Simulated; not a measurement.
Question: Md84+, 17 electrons, occupied as [Ne] 3s2 3p5 (the NIST ground configuration). Method: scalar-relativistic Kohn-Sham, PBE, spin-unpolarised, spherical densities, point nucleus; computed with a radial shooting solver on a logarithmic mesh with Libxc functionals. Some entries of the table are withheld. Estimate them.

orbital,occ.,eigenvalue (eV),<1/r> (bohr^-1)
1s,2,(1),148.2
2s,2,(2),35.19
2p,6,(3),27.49
3s,2,(4),(5)
3p,5,-12660.30,(6)

Answer: 
(1) 1s eigenvalue (eV): -154752.4
(2) 2s eigenvalue (eV): -36288.79
(3) 2p eigenvalue (eV): -30533.23
(4) 3s eigenvalue (eV): -14295.43
(5) 3s <1/r> (bohr^-1): 13.59
(6) 3p <1/r> (bohr^-1): 11.46

The run behind this took 0.07 s of wall time on one thread (processor not recorded).
